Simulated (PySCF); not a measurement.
All values below come from PBE0-D4/def2-TZVP run with PySCF.

```python
import json, numpy as np
from pyscf import gto, dft
from fastk import lowrank_exchange
atoms = """
C     -1.357608    -0.037253    -0.302502
B      0.005472     0.444724     0.276776
C      1.350932    -0.315770     0.082324
Cl     0.028634     1.947765     1.213260
H     -2.226881     0.309599     0.257557
H     -1.443628     0.384505    -1.314311
H     -1.400368    -1.122955    -0.421639
H      1.359552    -0.931135    -0.820643
H      1.453862    -1.009305     0.929066
H      2.230033     0.329823     0.100111
"""
def scf(charge, spin, dm0=None):
    mol = gto.M(atom=atoms, basis='def2-tzvp', ecp={}, charge=charge, spin=spin, verbose=4, max_memory=5040)
    mf = dft.KS(mol, xc='pbe0').density_fit(auxbasis="def2-universal-jkfit")
    mf.disp = 'd4'
    mf.grids.level = 3
    mf.conv_tol = 1e-8
    mf.max_cycle = 60
    mf.kernel(dm0)
    if not mf.converged:
        mf = mf.newton().run(mf.mo_coeff, mf.mo_occ).undo_soscf()
    return mf
mf = scf(0, 0)
lowrank_exchange(mf)  # same exchange matrices as the stock routine, built faster for response steps
e, occ = np.ravel(mf.mo_energy), np.ravel(mf.mo_occ)
ev = 27.211386245988
occupied, empty = np.sort(e[occ > 0]) * ev, np.sort(e[occ == 0]) * ev
print("highest occupied levels (eV):", np.round(occupied[-6:], 3))
print("lowest empty levels (eV):", np.round(empty[:6], 3))
res = dict(converged=bool(mf.converged), energy=mf.e_tot, dispersion=float(mf.get_dispersion()) if mf.do_disp() else 0.0, nlc=bool(mf.do_nlc()), nao=mf.mol.nao, cycles=mf.cycles,
           occupied=occupied[-8:].tolist(), empty=empty[:8].tolist(), dipole=mf.dip_moment().tolist(), s2=float(mf.spin_square()[0]),
           mulliken=mf.mulliken_pop(verbose=3)[1].tolist(), meta_lowdin=mf.mulliken_meta(verbose=3)[1].tolist())
mf.grids = dft.gen_grid.Grids(mf.mol).set(level=1).build()  # coarser grid for the response steps
for singlet, n in ((True, 6), (False, 3)):
    td = mf.TDA(); td.singlet = singlet; td.nstates = n; td.conv_tol = 1e-4; td.kernel(); td.analyze(verbose=3)
    res["singlets" if singlet else "triplets"] = dict(e=(td.e * ev).tolist(), converged=np.ravel(td.converged).tolist(), f=td.oscillator_strength().tolist() if singlet else None)
dm = mf.make_rdm1()
res["vertical"] = []
for charge, spin in [(1, 1)]:
    ion = scf(charge, spin, np.array([dm / 2, dm / 2]) if dm.ndim == 2 else dm.sum(0))
    res["vertical"].append(dict(charge=charge, spin=spin, energy=ion.e_tot, converged=bool(ion.converged), s2=float(ion.spin_square()[0]), homo=float(np.ravel(ion.mo_energy)[np.ravel(ion.mo_occ) > 0].max() * ev)))
json.dump(res, open("result.json", "w"))
```

Output (fastk is a local helper that only speeds up exchange builds; the second block of atomic charges is the meta-Löwdin one):

```
nuclear repulsion = 140.474176309521
number of shells = 70
number of NR pGTOs = 249
number of NR cGTOs = 166
basis = def2-tzvp
ecp = {}

******** <class 'pyscf.df.df_jk.DFRKS'> ********
method = DFRKS
initial guess = minao
damping factor = 0
level_shift factor = 0
DIIS = <class 'pyscf.scf.diis.CDIIS'>
diis_start_cycle = 1
diis_space = 8
diis_damp = 0
SCF conv_tol = 1e-08
SCF conv_tol_grad = None
SCF max_cycles = 60
direct_scf = False
XC library pyscf.dft.libxc version 7.1.2
    S. Lehtola, C. Steigemann, M. J. T. Oliveira, and M. A. L. Marques,  SoftwareX 7, 1–5 (2018)
XC functionals = pbe0
    C. Adamo and V. Barone,  J. Chem. Phys. 110, 6158 (1999)
    M. Ernzerhof and G. E. Scuseria,  J. Chem. Phys. 110, 5029 (1999)
radial grids:
    Treutler-Ahlrichs [JCP 102, 346 (1995); DOI:10.1063/1.469408] (M4) radial grids

becke partition: Becke, JCP 88, 2547 (1988); DOI:10.1063/1.454033
grids dens level: 3
symmetrized grids: False
small_rho_cutoff = 0
Initial guess from minao.
tot grids = 120016
******** <class 'pyscf.df.df.DF'> ********
auxbasis = def2-universal-jkfit
Calc dispersion correction with DFTD4.
Parameters: xc=pbe0, atm=True
init E= -564.835311397869
  HOMO = -0.3516730644345  LUMO = -0.0841845719809342  gap/eV = 7.27873
cycle= 1 E= -564.655513671723  delta_E= 0.18  |g|= 0.418  |ddm|= 2.15
  HOMO = -0.253499741594492  LUMO = 7.84985297030971e-06  gap/eV = 6.89829
cycle= 2 E= -564.657311697566  delta_E= -0.0018  |g|= 0.418  |ddm|= 0.703
  HOMO = -0.301022533452954  LUMO = -0.0256649984027035  gap/eV = 7.49286
cycle= 3 E= -564.700469755197  delta_E= -0.0432  |g|= 0.0249  |ddm|= 0.35
  HOMO = -0.30592763191563  LUMO = -0.0239035324576342  gap/eV = 7.67427
cycle= 4 E= -564.700544803806  delta_E= -7.5e-05  |g|= 0.0214  |ddm|= 0.0426
  HOMO = -0.304618829780992  LUMO = -0.0248884918493282  gap/eV = 7.61185
cycle= 5 E= -564.700656843847  delta_E= -0.000112  |g|= 0.00199  |ddm|= 0.0178
  HOMO = -0.304183796984702  LUMO = -0.0244007462067586  gap/eV = 7.61328
cycle= 6 E= -564.700657570144  delta_E= -7.26e-07  |g|= 0.00125  |ddm|= 0.00284
  HOMO = -0.304326628383979  LUMO = -0.0245811307963137  gap/eV = 7.61226
cycle= 7 E= -564.700657986515  delta_E= -4.16e-07  |g|= 6.1e-05  |ddm|= 0.00115
  HOMO = -0.304329323410141  LUMO = -0.0245774316989618  gap/eV = 7.61244
cycle= 8 E= -564.700657987622  delta_E= -1.11e-09  |g|= 1.53e-05  |ddm|= 8.11e-05
  HOMO = -0.304328981579367  LUMO = -0.024576200214586  gap/eV = 7.61246
Extra cycle  E= -564.700657987662  delta_E= -3.99e-11  |g|= 9.1e-06  |ddm|= 1.85e-05
converged SCF energy = -564.700657987662
highest occupied levels (eV): [-11.563 -11.062  -9.918  -9.896  -9.363  -8.281]
lowest empty levels (eV): [-0.669  0.797  2.147  2.588  2.783  2.894]
Calc dispersion correction with DFTD4.
Parameters: xc=pbe0, atm=True
Dipole moment(X, Y, Z, Debye): -0.01726, -1.35678, -0.84444
 ** Mulliken atomic charges  **
charge of    0C =     -0.42463
charge of    1B =      0.13716
charge of    2C =     -0.42471
charge of    3Cl =     -0.15322
charge of    4H =      0.14454
charge of    5H =      0.14993
charge of    6H =      0.13829
charge of    7H =      0.13756
charge of    8H =      0.15007
charge of    9H =      0.14502
 ** Mulliken atomic charges  **
charge of    0C =     -0.47583
charge of    1B =      0.23171
charge of    2C =     -0.47606
charge of    3Cl =     -0.11098
charge of    4H =      0.13484
charge of    5H =      0.15002
charge of    6H =      0.13072
charge of    7H =      0.12992
charge of    8H =      0.15017
charge of    9H =      0.13549
tot grids = 36688

******** <class 'pyscf.tdscf.rks.TDA'> for <class 'pyscf.df.df_jk.DFRKS'> ********
nstates = 6 singlet
deg_eia_thresh = 1.000e-03
wfnsym = None
conv_tol = 0.0001
eigh lindep = 1e-12
eigh level_shift = 0
eigh max_cycle = 100

Excitation energies (eV)
[5.8443948  7.49770452 7.53316542 7.68196922 7.92347866 9.02221459]

** Singlet excitation energies and oscillator strengths **
Excited State   1:      5.84439 eV    212.14 nm  f=0.0000
Excited State   2:      7.49770 eV    165.36 nm  f=0.0014
Excited State   3:      7.53317 eV    164.58 nm  f=0.0031
Excited State   4:      7.68197 eV    161.40 nm  f=0.1359
Excited State   5:      7.92348 eV    156.48 nm  f=0.0636
Excited State   6:      9.02221 eV    137.42 nm  f=0.0095

******** <class 'pyscf.tdscf.rks.TDA'> for <class 'pyscf.df.df_jk.DFRKS'> ********
nstates = 3 triplet
deg_eia_thresh = 1.000e-03
wfnsym = None
conv_tol = 0.0001
eigh lindep = 1e-12
eigh level_shift = 0
eigh max_cycle = 100

Excitation energies (eV)
[5.46062517 6.46890593 6.90150969]

** Triplet excitation energies and oscillator strengths **
Excited State   1:      5.46063 eV    227.05 nm  f=0.0000
Excited State   2:      6.46891 eV    191.66 nm  f=0.0000
Excited State   3:      6.90151 eV    179.65 nm  f=0.0000

nuclear repulsion = 140.474176309521
number of shells = 70
number of NR pGTOs = 249
number of NR cGTOs = 166
basis = def2-tzvp
ecp = {}

******** <class 'pyscf.df.df_jk.DFUKS'> ********
method = DFUKS
initial guess = minao
damping factor = 0
level_shift factor = 0
DIIS = <class 'pyscf.scf.diis.CDIIS'>
diis_start_cycle = 1
diis_space = 8
diis_damp = 0
SCF conv_tol = 1e-08
SCF conv_tol_grad = None
SCF max_cycles = 60
direct_scf = False
number electrons alpha = 20  beta = 19
XC library pyscf.dft.libxc version 7.1.2
    S. Lehtola, C. Steigemann, M. J. T. Oliveira, and M. A. L. Marques,  SoftwareX 7, 1–5 (2018)
XC functionals = pbe0
    C. Adamo and V. Barone,  J. Chem. Phys. 110, 6158 (1999)
    M. Ernzerhof and G. E. Scuseria,  J. Chem. Phys. 110, 5029 (1999)
radial grids:
    Treutler-Ahlrichs [JCP 102, 346 (1995); DOI:10.1063/1.469408] (M4) radial grids

becke partition: Becke, JCP 88, 2547 (1988); DOI:10.1063/1.454033
grids dens level: 3
symmetrized grids: False
small_rho_cutoff = 0
tot grids = 120016
******** <class 'pyscf.df.df.DF'> ********
auxbasis = def2-universal-jkfit
Calc dispersion correction with DFTD4.
Parameters: xc=pbe0, atm=True
init E= -564.699821040507
  alpha nocc = 20  HOMO = -0.304329054710092  LUMO = -0.024576653468543
  beta  nocc = 19  HOMO = -0.344071979348254  LUMO = -0.304329054710088

WARN: HOMO -0.304329054710092 >= LUMO -0.304329054710088

cycle= 1 E= -564.271026523448  delta_E= 0.429  |g|= 0.241  |ddm|= 0.587
  alpha nocc = 20  HOMO = -0.606929949386721  LUMO = -0.304431853720981
  beta  nocc = 19  HOMO = -0.612436963595944  LUMO = -0.542486761222694
  HOMO = -0.606929949387  LUMO = -0.542486761223  gap/eV = 1.75359
cycle= 2 E= -564.270803690239  delta_E= 0.000223  |g|= 0.278  |ddm|= 0.574
  alpha nocc = 20  HOMO = -0.591692825919138  LUMO = -0.271205279483056
  beta  nocc = 19  HOMO = -0.590594114182746  LUMO = -0.48347613236302
  HOMO = -0.590594114183  LUMO = -0.483476132363  gap/eV = 2.91483
cycle= 3 E= -564.308900045557  delta_E= -0.0381  |g|= 0.0906  |ddm|= 0.284
  alpha nocc = 20  HOMO = -0.575937224585218  LUMO = -0.255420339989833
  beta  nocc = 19  HOMO = -0.577114110034916  LUMO = -0.472267270666691
  HOMO = -0.575937224585  LUMO = -0.472267270667  gap/eV = 2.82100
cycle= 4 E= -564.313088423643  delta_E= -0.00419  |g|= 0.0295  |ddm|= 0.0811
  alpha nocc = 20  HOMO = -0.577106541176612  LUMO = -0.255966392547457
  beta  nocc = 19  HOMO = -0.576180950400917  LUMO = -0.467510840554887
  HOMO = -0.576180950401  LUMO = -0.467510840555  gap/eV = 2.95706
cycle= 5 E= -564.313605523184  delta_E= -0.000517  |g|= 0.00514  |ddm|= 0.0262
  alpha nocc = 20  HOMO = -0.577414377452985  LUMO = -0.255442446469356
  beta  nocc = 19  HOMO = -0.576271766591561  LUMO = -0.467177198978241
  HOMO = -0.576271766592  LUMO = -0.467177198978  gap/eV = 2.96861
cycle= 6 E= -564.313618703797  delta_E= -1.32e-05  |g|= 0.00248  |ddm|= 0.00478
  alpha nocc = 20  HOMO = -0.577660958772594  LUMO = -0.255986063427343
  beta  nocc = 19  HOMO = -0.57631171656798  LUMO = -0.467205369665404
  HOMO = -0.576311716568  LUMO = -0.467205369665  gap/eV = 2.96893
cycle= 7 E= -564.313622464867  delta_E= -3.76e-06  |g|= 0.000376  |ddm|= 0.0022
  alpha nocc = 20  HOMO = -0.57773168669868  LUMO = -0.256038412289286
  beta  nocc = 19  HOMO = -0.576338499252906  LUMO = -0.467205716280894
  HOMO = -0.576338499253  LUMO = -0.467205716281  gap/eV = 2.96965
cycle= 8 E= -564.31362262269  delta_E= -1.58e-07  |g|= 0.000118  |ddm|= 0.000646
  alpha nocc = 20  HOMO = -0.577725460284388  LUMO = -0.256054202100028
  beta  nocc = 19  HOMO = -0.57633287042558  LUMO = -0.467207405193729
  HOMO = -0.576332870426  LUMO = -0.467207405194  gap/eV = 2.96946
cycle= 9 E= -564.313622636116  delta_E= -1.34e-08  |g|= 4.79e-05  |ddm|= 0.000162
  alpha nocc = 20  HOMO = -0.577721516649202  LUMO = -0.256053785456807
  beta  nocc = 19  HOMO = -0.576333330602601  LUMO = -0.467205833444325
  HOMO = -0.576333330603  LUMO = -0.467205833444  gap/eV = 2.96951
cycle= 10 E= -564.31362263759  delta_E= -1.47e-09  |g|= 2.65e-05  |ddm|= 5.63e-05
  alpha nocc = 20  HOMO = -0.577720922344952  LUMO = -0.256053805088062
  beta  nocc = 19  HOMO = -0.576334280492653  LUMO = -0.467207168132116
  HOMO = -0.576334280493  LUMO = -0.467207168132  gap/eV = 2.96950
Extra cycle  E= -564.31362263737  delta_E= 2.2e-10  |g|= 3.63e-05  |ddm|= 4.2e-05
converged SCF energy = -564.31362263737  <S^2> = 0.75452672  2S+1 = 2.0045216
```

Cost: very roughly 110 core-seconds.
